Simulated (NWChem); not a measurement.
System: CH$_{7}$BO; SMILES of its parts B.OC

Output (shortened):

```
             Northwest Computational Chemistry Package (NWChem) 7.3.0
             --------------------------------------------------------

 C1  symmetry detected

                             Geometry "geometry" -> ""
                             -------------------------

 Output coordinates in angstroms (scale by  1.889725989 to convert to a.u.)

  No.       Tag          Charge          X              Y              Z
 ---- ---------------- ---------- -------------- -------------- --------------
    1 B                    5.0000    -0.25291965     1.40437382    -0.00050111
    2 H                    1.0000    -0.88039737     1.34617367    -1.05188807
    3 H                    1.0000    -0.94586841     1.41217489     1.00206183
    4 H                    1.0000     0.66557892     2.20672248    -0.00137423
    5 C                    6.0000    -0.27211850    -1.20302738    -0.00374090
    6 O                    8.0000     0.53617008    -0.03363619     0.08714976
    7 H                    1.0000    -0.83573305    -1.21507959    -0.94884464
    8 H                    1.0000    -0.97620000    -1.15664439     0.83484747
    9 H                    1.0000     0.36306814    -2.09482423     0.09011668
   10 H                    1.0000     1.21750037    -0.03313816    -0.59716620

 Effective nuclear repulsion energy (a.u.)      81.0238170311

                                 NWChem DFT Module
                                 -----------------

 Summary of "ao basis" -> "ao basis" (spherical)
 ------------------------------------------------------------------------------
       Tag                 Description            Shells   Functions and Types
 ---------------- ------------------------------  ------  ---------------------
 B                          def2-svp                 6       14   3s2p1d
 H                          def2-svp                 3        5   2s1p
 C                          def2-svp                 6       14   3s2p1d
 O                          def2-svp                 6       14   3s2p1d

            General Information
            -------------------
          SCF calculation type: DFT
          Wavefunction type:  closed shell.
          No. of atoms     :    10
          No. of electrons :    26
           Alpha electrons :    13
            Beta electrons :    13
          Charge           :     0
          Spin multiplicity:     1
          Use of symmetry is: off; symmetry adaption is: off
          Maximum number of iterations: 150
          AO basis - number of functions:    77
                     number of shells:    39
          Convergence on energy requested:  1.00D-06
          Convergence on density requested:  1.00D-05
          Convergence on gradient requested:  5.00D-04

              XC Information
              --------------
                      r^2SCAN Method XC Functional
               r^2SCAN metaGGA Exchange Functional  1.000
                     r^2SCAN Correlation Potential  1.000

             Grid Information
             ----------------
          Grid used for XC integration:  medium
          Radial quadrature: Mura-Knowles
          Angular quadrature: Lebedev.
          Tag              B.-S. Rad. Rad. Pts. Rad. Cut. Ang. Pts.
          ---              ---------- --------- --------- ---------
          B                   0.85       49          10.0       434
          H                   0.35       45          11.0       434
          C                   0.70       49          10.0       434
          O                   0.60       49           7.0       434
          Grid pruning is: on
          Number of quadrature shells:   462
          Spatial weights used:  Erf1

      Superposition of Atomic Density Guess
      -------------------------------------

 Sum of atomic energies:        -140.31491212

      Non-variational initial energy
      ------------------------------

 Total energy =    -141.881611
 1-e energy   =    -349.229725
 2-e energy   =     126.324297
 HOMO         =      -0.371251
 LUMO         =       0.057154

     ---------------------------------------------
      Total Density - Mulliken Population Analysis
     ---------------------------------------------

    Atom       Charge   Shell Charges
 -----------   ------   -------------------------------------------------------
    1 B    5     5.13   1.99  0.89  0.25  1.43  0.52  0.06
    2 H    1     1.09   0.74  0.34  0.01
    3 H    1     1.09   0.74  0.33  0.01
    4 H    1     1.08   0.74  0.33  0.01
    5 C    6     5.85   1.99  0.92  0.21  1.83  0.86  0.04
    6 O    8     8.36   1.99  1.07  0.60  2.90  1.79  0.01
    7 H    1     0.92   0.69  0.21  0.02
    8 H    1     0.92   0.69  0.21  0.02
    9 H    1     0.91   0.68  0.21  0.02
   10 H    1     0.64   0.52  0.06  0.06

   convergence    iter        energy       DeltaE   RMS-Dens  Diis-err
 ---------------- ----- ----------------- --------- --------- ---------
 d= 0,ls=0.0,diis     1   -142.1175876534 -2.23D+02  8.05D-03  2.91D-01
 d= 0,ls=0.0,diis     2   -142.1420331552 -2.44D-02  3.66D-03  1.18D-01
 d= 0,ls=0.0,diis     3   -142.1537704211 -1.17D-02  1.21D-03  2.41D-02
 d= 0,ls=0.0,diis     4   -142.1565002952 -2.73D-03  3.28D-04  1.51D-03
 d= 0,ls=0.0,diis     5   -142.1566304490 -1.30D-04  9.74D-05  1.98D-04
  Resetting Diis
 d= 0,ls=0.0,diis     6   -142.1566496898 -1.92D-05  1.76D-05  1.91D-06
 d= 0,ls=0.0,diis     7   -142.1566499295 -2.40D-07  5.39D-06  6.21D-08

         Total DFT energy =     -142.156649929460
      One electron energy =     -351.593844468455
           Coulomb energy =      148.959841658063
    Exchange-Corr. energy =      -20.546464150190
 Nuclear repulsion energy =       81.023817031122

 Numeric. integr. density =       25.999996831457

                       DFT Final Molecular Orbital Analysis
                       ------------------------------------

 Vector   11  Occ=2.000000D+00  E=-3.283328D-01
              MO Center=  8.6D-02,  9.2D-03,  6.7D-02, r^2= 2.6D+00
   Bfn.  Coefficient  Atom+Function         Bfn.  Coefficient  Atom+Function
  ----- ------------  ---------------      ----- ------------  ---------------
    49      0.322232   6 O  pz               47      0.282779   6 O  px
    52      0.233592   6 O  pz               58      0.224749   7 H  s
    50      0.205591   6 O  px               48     -0.204471   6 O  py
    68     -0.178622   9 H  s                35     -0.174264   5 C  pz
     5     -0.148300   1 B  py               20      0.142578   3 H  s

 Vector   12  Occ=2.000000D+00  E=-2.551640D-01
              MO Center= -1.1D-01,  1.6D+00,  2.3D-01, r^2= 1.8D+00
   Bfn.  Coefficient  Atom+Function         Bfn.  Coefficient  Atom+Function
  ----- ------------  ---------------      ----- ------------  ---------------
    25     -0.335620   4 H  s                 4      0.326775   1 B  px
    20      0.285375   3 H  s                26     -0.181886   4 H  s
     5      0.171083   1 B  py               21      0.150079   3 H  s
     6     -0.145861   1 B  pz                7     -0.133176   1 B  px
     9      0.067606   1 B  pz               34     -0.064246   5 C  py

 Vector   13  Occ=2.000000D+00  E=-2.445143D-01
              MO Center= -4.7D-01,  1.3D+00, -2.5D-01, r^2= 1.9D+00
   Bfn.  Coefficient  Atom+Function         Bfn.  Coefficient  Atom+Function
  ----- ------------  ---------------      ----- ------------  ---------------
    15      0.353665   2 H  s                 6      0.348154   1 B  pz
    16      0.227251   2 H  s                20     -0.216585   3 H  s
    49      0.190253   6 O  pz               21     -0.149729   3 H  s
    25     -0.134704   4 H  s                52      0.129654   6 O  pz
     4      0.117508   1 B  px                9     -0.103006   1 B  pz

 Vector   14  Occ=0.000000D+00  E= 8.799622D-03
              MO Center=  7.0D-01, -1.5D-01, -4.6D-01, r^2= 3.5D+00
   Bfn.  Coefficient  Atom+Function         Bfn.  Coefficient  Atom+Function
  ----- ------------  ---------------      ----- ------------  ---------------
    46      0.856610   6 O  s                74     -0.846929  10 H  s
    32      0.433191   5 C  s                37     -0.402607   5 C  py
     3      0.337236   1 B  s                69     -0.331510   9 H  s
    59     -0.279134   7 H  s                45      0.259787   6 O  s
    36     -0.245781   5 C  px                8      0.233816   1 B  py

 Vector   15  Occ=0.000000D+00  E= 7.706172D-02
              MO Center= -2.9D-01, -1.6D+00, -1.3D-01, r^2= 4.1D+00
   Bfn.  Coefficient  Atom+Function         Bfn.  Coefficient  Atom+Function
  ----- ------------  ---------------      ----- ------------  ---------------
    32      2.220130   5 C  s                69     -1.261563   9 H  s
    59     -1.004414   7 H  s                64     -0.749224   8 H  s
    46     -0.520512   6 O  s                31      0.436905   5 C  s
    26     -0.212584   4 H  s                51      0.184961   6 O  py
    30     -0.182495   5 C  s                 7      0.177073   1 B  px

 Vector   16  Occ=0.000000D+00  E= 9.260899D-02
              MO Center= -6.5D-02, -3.2D-01,  1.0D-01, r^2= 5.0D+00
   Bfn.  Coefficient  Atom+Function         Bfn.  Coefficient  Atom+Function
  ----- ------------  ---------------      ----- ------------  ---------------
    64      1.032899   8 H  s                74     -0.878955  10 H  s
    36      0.797245   5 C  px               69     -0.628409   9 H  s
    59      0.530594   7 H  s                 7      0.433829   1 B  px
     8     -0.394422   1 B  py               32     -0.395651   5 C  s
    33      0.321809   5 C  px               50      0.284778   6 O  px

     ---------------------------------------------
      Total Density - Mulliken Population Analysis
     ---------------------------------------------

    Atom       Charge   Shell Charges
 -----------   ------   -------------------------------------------------------
    1 B    5     5.07   1.99  0.76  0.19  1.57  0.51  0.05
    2 H    1     1.09   0.74  0.34  0.01
    3 H    1     1.09   0.74  0.33  0.01
    4 H    1     1.09   0.74  0.34  0.01
    5 C    6     5.88   1.99  0.92  0.15  2.05  0.74  0.05
    6 O    8     8.22   1.99  1.09  0.61  2.90  1.61  0.01
    7 H    1     0.93   0.74  0.17  0.02
    8 H    1     0.91   0.74  0.15  0.02
    9 H    1     0.94   0.75  0.17  0.02
   10 H    1     0.77   0.67  0.03  0.07

     -------------------------------------------
      Total Density - Lowdin Population Analysis
     -------------------------------------------

    Atom       Charge   Shell Charges
 -----------   ------   -------------------------------------------------------
    1 B    5     5.29   1.96  0.52  0.29  1.47  0.87  0.16
    2 H    1     1.06   0.65  0.38  0.03
    3 H    1     1.05   0.65  0.38  0.03
    4 H    1     1.06   0.65  0.38  0.03
    5 C    6     5.90   1.96  0.59  0.30  1.83  1.11  0.11
    6 O    8     7.88   1.97  0.86  0.52  2.71  1.78  0.03
    7 H    1     0.97   0.64  0.26  0.07
    8 H    1     0.95   0.64  0.24  0.07
    9 H    1     0.97   0.65  0.26  0.07
   10 H    1     0.87   0.55  0.15  0.18

     Multipole analysis of the density
     ---------------------------------

     L   x y z        total         alpha         beta         nuclear
     -   - - -        -----         -----         ----         -------
     0   0 0 0     -0.000000    -13.000000    -13.000000     26.000000

     1   1 0 0      0.628140      0.314070      0.314070      0.000000
     1   0 1 0     -1.819808     -0.909904     -0.909904     -0.000000
     1   0 0 1     -0.382339     -0.191169     -0.191169     -0.000000

     2   2 0 0    -15.237526    -22.692695    -22.692695     30.147864
     2   1 1 0      0.778561     -0.209742     -0.209742      1.198046
     2   1 0 1     -1.427867     -0.073955     -0.073955     -1.279957
     2   0 2 0    -18.592779    -70.778880    -70.778880    122.964980
     2   0 1 1      0.088474      0.018574      0.018574      0.051327
     2   0 0 2    -16.597182    -15.678997    -15.678997     14.760813

            General Information
            -------------------
          SCF calculation type: DFT
          Wavefunction type:  closed shell.
          No. of atoms     :    10
          No. of electrons :    26
           Alpha electrons :    13
            Beta electrons :    13
          Charge           :     0
          Spin multiplicity:     1
          Use of symmetry is: off; symmetry adaption is: off
          Maximum number of iterations: 150
          AO basis - number of functions:    77
                     number of shells:    39
          Convergence on energy requested:  1.00D-06
          Convergence on density requested:  1.00D-05
          Convergence on gradient requested:  5.00D-04

              XC Information
              --------------
                      r^2SCAN Method XC Functional
               r^2SCAN metaGGA Exchange Functional  1.000
                     r^2SCAN Correlation Potential  1.000

             Grid Information
             ----------------
          Grid used for XC integration:  medium
          Radial quadrature: Mura-Knowles
          Angular quadrature: Lebedev.
          Tag              B.-S. Rad. Rad. Pts. Rad. Cut. Ang. Pts.
          ---              ---------- --------- --------- ---------
          B                   0.85       49          10.0       434
          H                   0.35       45          11.0       434
          C                   0.70       49          10.0       434
          O                   0.60       49           7.0       434
          Grid pruning is: on
          Number of quadrature shells:   462
          Spatial weights used:  Erf1

          Convergence Information
          -----------------------
          Convergence aids based upon iterative change in
          total energy or number of iterations.
          Levelshifting, if invoked, occurs when the
          HOMO/LUMO gap drops below (HL_TOL):  1.00D-02
          DIIS, if invoked, will attempt to extrapolate
          using up to (NFOCK): 10 stored Fock matrices.

                    Damping( 0%)  Levelshifting(0.5)       DIIS
                  --------------- ------------------- ---------------
          dE  on:    start            ASAP                start
          dE off:    2 iters        150 iters           150 iters

                            NWChem DFT Gradient Module
                            --------------------------

  charge          =   0.00
  wavefunction    = closed shell

                         DFT ENERGY GRADIENTS

    atom               coordinates                        gradient
                 x          y          z           x          y          z
   1 B      -0.477949   2.653882  -0.000947    0.001693  -0.002631   0.000093
   2 H      -1.663710   2.543899  -1.987780   -0.000192   0.000232  -0.000208
   3 H      -1.787432   2.668624   1.893622   -0.000350   0.000283   0.000345
   4 H       1.257762   4.170101  -0.002597    0.000186   0.000505  -0.000033
   5 C      -0.514229  -2.273392  -0.007069    0.003438   0.005002   0.000531
   6 O       1.013215  -0.063563   0.164689   -0.002935  -0.003409  -0.003370
   7 H      -1.579306  -2.296167  -1.793056    0.000328  -0.000105   0.000526
   8 H      -1.844751  -2.185741   1.577633    0.000054  -0.000355  -0.000185
   9 H       0.686099  -3.958644   0.170296   -0.000291   0.000172  -0.000049
  10 H       2.300742  -0.062622  -1.128480   -0.001930   0.000306   0.002350
```

Level: r2SCAN/def2-SVP. All runs use the structure optimised with PBE0/def2-SVP.

### Question
Write an input that gives this output.

### Answer
One answer among several that fit: the input that was run:
```
start job
memory heap 200 mb stack 900 mb global 1100 mb
geometry units angstroms noautoz
  B     -0.255256     1.412396     0.011451
  H     -0.911315     1.370954    -1.023150
  H     -0.920802     1.413528     1.032440
  H      0.668891     2.208060    -0.005128
  C     -0.294140    -1.194585    -0.021079
  O      0.525078    -0.032186     0.061248
  H     -0.883144    -1.191580    -0.950645
  H     -0.974952    -1.152887     0.836749
  H      0.336626    -2.091968     0.045336
  H      1.187666    -0.028638    -0.641222
end
basis spherical
  * library def2-svp
end
dft
  xc r2scan
  iterations 150
  mulliken
end
task dft gradient
```
